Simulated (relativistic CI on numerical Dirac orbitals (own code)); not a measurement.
## Ne²⁺ to Og²⁺: a trend down a group

These numbers are calculated, not measured: Dirac-Coulomb-Breit CI, orbitals from a KLI potential per configuration, model QED, valence Slater integrals scaled by 0.85 (own radial code, finite nucleus).

Each species is treated in one configuration, given outside its closed core. Radial values are for the open shell of highest l, unscaled and averaged over j; ζ includes the Breit term. Labels give the leading LS character, summed over repeated terms.

| Ion | Configuration | Its lowest level | LS weight (%) | Next level | E (cm⁻¹) | ⟨r⟩ (bohr) | ⟨r²⟩ (bohr²) | ζ (cm⁻¹) |
| --- | --- | --- | --- | --- | --- | --- | --- | --- |
| Ne²⁺ | 2p4 | 3P_2 | 100 | 3P_1 | 635.91 | 0.8073 | 0.8197 | 588.8 |
| Ar²⁺ | 3p4 | 3P_2 | 100 | 3P_1 | 1123.6 | 1.475 | 2.543 | 1086 |
| Kr²⁺ | 4p4 | 3P_2 | 96 | 3P_1 | 4543 | 1.752 | 3.514 | 4031 |
| Xe²⁺ | 5p4 | 3P_2 | 89 | 3P_0 | 8311.2 | 2.111 | 5.033 | 7941 |
| Rn²⁺ | 6p4 | 3P_2 | 77 | 3P_0 | 11180 | 2.257 | 5.737 | 23610 |
| Og²⁺ | 7p4 | 3P_2 | 70 | 1S_0 | 11072 | 2.42 | 6.639 | 64270 |

With one configuration, terms of near-neutral atoms and ions can be 10 to 25 % off, and close levels can change places.

ζ grows 109-fold down the group, which carries the coupling from LS towards jj.

Time and hardware: 6 timed runs behind this needed 0.04 to 0.15 s of wall time each (median 0.07 s), on one thread (processor not recorded).
